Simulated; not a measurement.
Reactions of CH4BClSe, SMILES `C[Se]BCl`.

Calculated with an electronic-structure code (gas phase, PBE0-D4/def2-TZVP geometries, no zero-point term in ΔE). CCSD(T)/CBS is the MP2 limit (def2-TZVPP, def2-QZVPP) plus CCSD(T) − MP2 in def2-TZVPP, frozen cores. This one scheme is used for every species. DFT in def2-TZVPP. def2 core potentials past Kr. For In, Se outer-core shells are correlated without core-valence functions, which leaves a few kJ/mol of doubt a bond. Scalar relativity is left out up to krypton. One conformer a species, not always the lowest.

| reaction | CCSD(T)/CBS(def2) (kcal/mol) |
| --- | --- |
| `C[Se]BCl` + fluoromethane → `C[Se]BCF` + HCl | 21.2 |
| `C[Se]BCl` + `FBOCS` → `C[Se]BF` + `SCOBCl` | 3.7 |
| `C[Se]BCl` + `C[O][In]([CH3])[Cl]` → `ClB[SeH]` + `CC[O][In]([CH3])[Cl]` | ? |
| `C[Se]BCl` + SiH₄ → `C[Se]B[SiH3]` + HCl | 20.7 |
| `C[Se]BCl` + `C=NC` → `C/N=C\[Se]C` + `BCl` | 23.2 |

(1) Fill in the missing values. (Best estimate.)

Largest T1 diagnostic: 0.014, for `C[O][In]([CH3])[Cl]`.

## Answers

(1) The program gave: `C[Se]BCl` + `C[O][In]([CH3])[Cl]` → `ClB[SeH]` + `CC[O][In]([CH3])[Cl]`: -4.0 kcal/mol.

Wall times of runs on species here: PBE0-D4/def2-TZVP vibrational analysis (10 runs), 1.5 s to 5.4 min each. They ran on 2 to 4 threads of various AMD EPYC, Arm Neoverse and Intel Xeon processors (where recorded). Some shared hosts; development build.
